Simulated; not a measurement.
Ideal-gas functions of `F[C]1(S)[O][AlH]1` at 298.15 K and 1 bar, from a frequency run at PBE0-D4/def2-TZVP.

Molar mass 108.07 g/mol, point group C1 (symmetry number 1), electronic degeneracy 1, moments of inertia 94.375, 205.006, 252.743 u Å². Harmonic wavenumbers (cm⁻¹, unscaled): 135, 227, 307, 359, 402, 430, 446, 578, 711, 837, 947, 1024, 1111, 1999, 2716.

Use S(trans) = R[1.5 ln M + 2.5 ln T − 1.1517]; rotational temperatures θ = 24.2544 K / I; S(rot) = R[ln(√π/σ · √(T³/θAθBθC)) + 1.5]; for each mode x = 1.438777 ν̃/T, S = R[x/(eˣ − 1) − ln(1 − e⁻ˣ)] and H = RT x/(eˣ − 1); 1 cm⁻¹ = 0.0119627 kJ/mol; R = 8.31446 J/(mol·K).

Q: By hand: the entropy, in J/(mol·K).

A: Translation 167.3. Rotation: θ = 0.257, 0.1183, 0.096 K, giving 112.6. Vibration, mode by mode: 12.02, 7.96, 5.77, 4.71, 4.00, 3.59, 3.38, 2.05, 1.23, 0.75, 0.48, 0.36, 0.25, 0.01, 0.00, in all 46.6. Electronic 0.0. Sum 326.5 J/(mol·K).

Q: By hand: H − E and G − E in kJ/mol, counted from the electronic energy.

A: Zero-point energy ½ × 12229 × 0.0119627 = 73.1; thermal vibration 8.6; translation, rotation and pV give 4 RT = 9.9. H − E = 91.6 kJ/mol, and G − E = 91.6 − 298.15 × 326.5/1000 = -5.7 kJ/mol.

Vibration gives 14 % of the entropy, 12.0 J/(mol·K) of it from the mode under 150 cm⁻¹: soft modes count most, and the harmonic formula is weakest for them. The sum counts one conformer and one mirror image; others add a mixing term.

Wall times of runs on this molecule (7 atoms): PBE0-D4/def2-TZVP relaxation, 49 s; PBE0-D4/def2-TZVP vibrational analysis, 2.4 min. They ran on 2 threads of Arm Neoverse V1. The hosts were shared with other jobs. The program was a development build.
